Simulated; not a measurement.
Q: Isoelectronic series with 9 electrons, all held in the configuration [He] 2s2 2p5, which need not be the ground one along the series. All-electron calculation, scalar-relativistic Kohn-Sham, BLYP, spin-polarised, spherical densities, finite nucleus; open shells are filled with parallel spins first (spin-orbit coupling, left out, can overturn this in heavy ions); Fermi nuclear charge, rms radius of each element as measured or else 0.836 A^(1/3) + 0.57 fm. Program: a radial shooting solver on a logarithmic mesh with Libxc functionals. Total energies (hartree) and mean radii <r> (bohr):

| ion | E (hartree) | 2p down | 2p up |
|---|---|---|---|
| F | -99.85196 | 1.130 | 1.089 |
| Cl8+ | -433.77685 | 0.3874 | 0.3854 |
| Mn16+ | -1012.47193 | 0.2374 | 0.2367 |
| As24+ | -1841.47137 | 0.1708 | 0.1705 |
| Nb32+ | -2929.14137 | 0.1331 | 0.1329 |
| La48+ | -5930.1944 | 0.09143 | 0.09134 |
| Tb56+ | -7878.7702 | 0.07866 | 0.07860 |
| Ta64+ | -10158.7085 | 0.06876 | 0.06871 |
| Tl72+ | -12804.5403 | 0.06084 | 0.06080 |
| Ac80+ | -15862.1218 | 0.05434 | 0.05431 |
| Bk88+ | -19394.7761 | 0.04889 | 0.04886 |
| Db96+ | -23491.4056 | 0.04424 | 0.04422 |

Estimate the row of In40+.

A: E (hartree) -4286.96799; 2p down 0.1086; 2p up 0.1085.

Run times: 13 timed runs behind this took 0.08 to 0.15 s of wall time each (median 0.08 s), on one thread (processor not recorded).
